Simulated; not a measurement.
Reaction (formal exchange of groups at the Si–C bond): `O/C=C(\Cl)[SiH2]O` + `CNC1=CB1` → `O[SiH2]NC1=CB1` + `C/C(Cl)=C\O`

Isolated molecules relaxed with PBE0-D4/def2-TZVP; ΔE leaves out vibrations. CBS: MP2 limit from def2 TZ/QZ plus the TZ coupled-cluster correction, frozen cores. Double bonds are as drawn, so ΔE can hold a change between cis and trans. Each species was taken in one conformer, which may not be the lowest.

```tsv
level	ΔE (kJ/mol)
SCS-MP2/def2-TZVPP	-71.9
CCSD/def2-TZVPP	-71.5
```

Q: What does CCSD(T)/CBS give? (An estimate is asked.)

A: The calculation gave: -69.3 kJ/mol. The listed levels differ from it by -2.6, -2.2 kJ/mol.

Largest T1 diagnostic among the species: 0.013.

From PBE to PBE0 (25 % exact exchange), in def2-TZVPP and without D4, ΔE moves by −5.0 kJ/mol.

CCSD(T)/CBS has its own doubt, a few kJ/mol and more with outer-core shells, so smaller differences from it don't rank the levels.

Wall-clock times of runs on species here: CCSD(T)/def2-TZVPP single point (4 runs), 70 s to 10 min each. They ran on 2 to 4 threads of Arm Neoverse V2 or Intel Xeon Platinum 8259CL. Shared hosts; development build.
